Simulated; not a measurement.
`C[Se][InH][F]` + `C[SiH2]N` → `CC[SiH2]N` + `[F][InH][SeH]`  (formal exchange of groups at a C–Se bond)

Program: an electronic-structure code. Geometries: PBE0-D4/def2-TZVP. ΔE: electronic, gas phase. CCSD(T)/CBS is the MP2 limit (def2-TZVPP, def2-QZVPP) plus CCSD(T) − MP2 in def2-TZVPP, frozen cores. Functionals use def2-TZVPP. def2 core potentials past Kr. For In, Se outer-core shells are correlated without core-valence functions, which leaves a few kJ/mol of doubt a bond. Scalar relativity is left out up to krypton. One conformer a species, not always the lowest.

| level | ΔE (kJ/mol) |
| --- | --- |
| PBE-QIDH | 2.3 |
| SCS-MP2/def2-TZVPP | 4.8 |

**Question.** What does CCSD(T)/CBS give? (An estimate is asked.)

**Answer.** The calculation gave: +4.9 kJ/mol. The listed levels differ from it by -2.6, -0.1 kJ/mol.

Largest T1 diagnostic among the species: 0.014.

From PBE to PBE0 (25 % exact exchange), in def2-TZVPP and without D4, ΔE moves by −3.4 kJ/mol. In def2-TZVPP, CCSD(T) changes the Hartree–Fock value by +6.1 kJ/mol (the triples alone add +2.0 kJ/mol) and MP2 changes it by +8.9 kJ/mol.

CCSD(T)/CBS has its own doubt, a few kJ/mol and more with outer-core shells, so smaller differences from it don't rank the levels.

Wall-clock times of runs on species here (5 to 13 atoms): PBE0-D4/def2-TZVPP single point (4 runs), 2.5 to 3.7 s each; PBE0-D4/def2-TZVP vibrational analysis (4 runs), 96 s to 2.2 min each. They ran on 2 to 4 threads of AMD EPYC 7R13 or Arm Neoverse V1 (where recorded). Some hosts were shared, so the times are rough. The program was a development build.
